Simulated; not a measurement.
Born–Oppenheimer molecular dynamics of CH5As (7 atoms, charge 0, multiplicity 1). It starts at the highest image of a converged band. Of that band: Neighbouring images differ by up to 1.7 eV, so the band resolves the path poorly. A vibrational analysis at the climbing image gives one clearly imaginary mode, 1019i cm⁻¹: a first-order saddle point.

These are results of RKS r2SCAN-D4/def2-TZVP, not measurements.

```
ensemble                      : NVE (velocity Verlet)
time step                     : 0.5 fs
steps asked                   : 200
starting velocities drawn for : 100 K
seed                          : 9192
```

Frames 2.5 fs apart, positions in Å, forces in eV/Å.

Velocities at 5 fs (Å/ps):

```
C 0.09 -0.82 -0.54
As 0.01 0.40 0.03
H 4.81 3.07 7.89
H -13.55 -7.92 -7.85
H -2.70 -7.09 -8.18
H 4.77 -3.12 3.61
H 5.24 -5.27 8.77
```

```xyz
7
Properties=species:S:1:pos:R:3:forces:R:3 time_fs=5 energy_less_start_eV=0.027 T=59
C -0.555 -0.792 -0.321 0.44 0.10 0.12
As 0.493 0.552 0.408 0.23 0.57 -0.38
H -0.242 -1.732 0.113 -0.25 -0.11 -0.09
H 1.285 -0.578 -0.376 -0.11 -0.09 -0.17
H -1.538 -0.703 -0.770 -0.01 -0.04 0.01
H -0.038 1.504 1.546 -0.12 0.11 -0.04
H 0.719 1.651 -0.661 -0.19 -0.54 0.55
7
Properties=species:S:1:pos:R:3:forces:R:3 time_fs=7.5 energy_less_start_eV=-0.001 T=102
C -0.554 -0.794 -0.322 0.34 -0.01 0.00
As 0.493 0.553 0.408 0.29 0.23 0.30
H -0.238 -1.727 0.130 -0.33 -0.07 -0.10
H 1.246 -0.601 -0.402 -0.29 -0.15 -0.28
H -1.541 -0.722 -0.789 0.30 -0.03 0.12
H -0.030 1.500 1.553 -0.17 0.09 -0.09
H 0.727 1.625 -0.626 -0.14 -0.06 0.04
7
Properties=species:S:1:pos:R:3:forces:R:3 time_fs=10 energy_less_start_eV=-0.039 T=161
C -0.551 -0.796 -0.324 0.65 -0.11 0.01
As 0.493 0.554 0.408 0.37 -0.18 1.31
H -0.254 -1.726 0.141 -0.30 -0.11 0.00
H 1.190 -0.633 -0.445 -0.61 -0.26 -0.44
H -1.528 -0.742 -0.801 0.18 0.06 -0.04
H -0.033 1.500 1.555 -0.23 0.03 -0.17
H 0.727 1.597 -0.591 -0.06 0.57 -0.66
7
Properties=species:S:1:pos:R:3:forces:R:3 time_fs=12.5 energy_less_start_eV=-0.216 T=435
C -0.545 -0.798 -0.325 1.29 -0.29 0.00
As 0.494 0.555 0.410 0.73 0.25 1.92
H -0.288 -1.733 0.152 -0.24 -0.11 0.18
H 1.095 -0.682 -0.514 -1.26 -0.47 -0.73
H -1.506 -0.759 -0.817 -0.04 0.15 -0.36
H -0.049 1.502 1.547 -0.32 -0.04 -0.30
H 0.722 1.599 -0.591 -0.16 0.52 -0.71
7
Properties=species:S:1:pos:R:3:forces:R:3 time_fs=15 energy_less_start_eV=-0.832 T=1392
C -0.532 -0.803 -0.326 2.08 -0.71 -0.41
As 0.495 0.557 0.413 1.43 1.61 2.28
H -0.336 -1.744 0.175 -0.31 0.07 0.38
H 0.922 -0.760 -0.628 -2.58 -0.86 -1.16
H -1.482 -0.767 -0.853 0.30 0.17 -0.48
H -0.084 1.502 1.520 -0.47 -0.09 -0.44
H 0.706 1.628 -0.631 -0.45 -0.19 -0.15
7
Properties=species:S:1:pos:R:3:forces:R:3 time_fs=17.5 energy_less_start_eV=-2.426 T=3847
C -0.508 -0.810 -0.329 1.68 -1.36 -1.31
As 0.497 0.560 0.417 1.98 2.53 2.29
H -0.404 -1.751 0.219 -0.48 0.39 0.48
H 0.597 -0.888 -0.809 -2.72 -0.90 -1.18
H -1.440 -0.764 -0.916 0.72 0.17 -0.07
H -0.147 1.496 1.468 -0.57 -0.18 -0.49
H 0.664 1.648 -0.682 -0.60 -0.65 0.28
7
Properties=species:S:1:pos:R:3:forces:R:3 time_fs=20 energy_less_start_eV=-3.206 T=5059
C -0.480 -0.824 -0.338 -3.20 -0.94 0.92
As 0.501 0.565 0.424 2.23 1.85 0.80
H -0.498 -1.735 0.289 -0.29 0.67 0.00
H 0.155 -1.071 -1.073 3.01 -1.14 -2.72
H -1.365 -0.751 -0.980 -0.64 0.47 0.90
H -0.244 1.479 1.387 -0.71 -0.27 -0.33
H 0.588 1.632 -0.716 -0.41 -0.63 0.43
7
Properties=species:S:1:pos:R:3:forces:R:3 time_fs=22.5 energy_less_start_eV=-2.766 T=4375
C -0.463 -0.845 -0.346 -1.16 -2.57 -3.56
As 0.507 0.571 0.431 2.14 1.01 -0.10
H -0.610 -1.681 0.360 0.01 0.37 -0.54
H -0.167 -1.303 -1.438 1.65 0.67 2.77
H -1.326 -0.708 -0.993 -1.74 1.07 1.43
H -0.384 1.446 1.286 -0.81 -0.30 -0.17
H 0.487 1.579 -0.727 -0.10 -0.25 0.16
7
Properties=species:S:1:pos:R:3:forces:R:3 time_fs=25 energy_less_start_eV=-1.949 T=3116
C -0.453 -0.877 -0.371 -2.49 -2.11 -4.30
As 0.515 0.578 0.438 1.18 0.47 -0.05
H -0.722 -1.607 0.400 0.20 -0.23 -0.56
H -0.381 -1.505 -1.669 1.60 1.39 3.94
H -1.378 -0.605 -0.921 -0.36 0.78 1.53
H -0.568 1.394 1.174 -0.28 -0.58 -0.24
H 0.381 1.513 -0.729 0.15 0.27 -0.32
7
Properties=species:S:1:pos:R:3:forces:R:3 time_fs=27.5 energy_less_start_eV=-2.019 T=3224
C -0.456 -0.919 -0.416 -3.81 -1.05 -3.45
As 0.523 0.586 0.445 -0.32 0.18 -0.28
H -0.821 -1.546 0.408 0.48 -0.57 -0.49
H -0.499 -1.624 -1.667 1.48 1.96 4.02
H -1.452 -0.459 -0.763 1.16 -0.15 0.83
H -0.768 1.308 1.047 0.65 -0.81 -0.25
H 0.283 1.461 -0.748 0.36 0.44 -0.39
7
Properties=species:S:1:pos:R:3:forces:R:3 time_fs=30 energy_less_start_eV=-2.717 T=4285
C -0.477 -0.967 -0.478 -4.09 0.90 0.36
As 0.531 0.593 0.451 -1.64 -0.08 -1.11
H -0.891 -1.516 0.386 0.80 -0.64 -0.32
H -0.530 -1.629 -1.433 1.28 1.40 1.63
H -1.461 -0.321 -0.559 1.62 -1.18 -0.65
H -0.929 1.175 0.908 1.41 -0.63 0.04
H 0.207 1.433 -0.788 0.62 0.23 0.06
7
Properties=species:S:1:pos:R:3:forces:R:3 time_fs=32.5 energy_less_start_eV=-1.219 T=2017
C -0.518 -1.005 -0.532 -3.20 10.57 12.82
As 0.538 0.601 0.457 -2.04 -0.44 -1.77
H -0.915 -1.525 0.348 0.80 -0.68 0.30
H -0.485 -1.611 -1.176 1.42 -7.75 -10.08
H -1.379 -0.253 -0.395 0.68 -1.64 -2.27
H -1.009 1.007 0.772 1.58 -0.07 0.54
H 0.167 1.419 -0.824 0.77 0.01 0.48
```

Of the whole run (100 fs, mean temperature of the second half 3042 K): The conserved energy stayed within 3.4 meV per atom of its start (net change -0.17 meV per atom), so there is no drift, though single steps change it by up to 23 meV in the whole system, a sign of fast motions only just resolved. The kinetic energy rose, since the run started high on the potential surface and went downhill. A run of 0.1 ps of so small a system gives no equilibrium averages. The orbitals stay closed-shell, which can raise the energy where a bond breaks towards radicals; this wasn't checked here.

Run time: 2.3 min on 2 threads of AMD EPYC 9R45 (Zen 5) (shared host), peak memory 0.2 GiB.
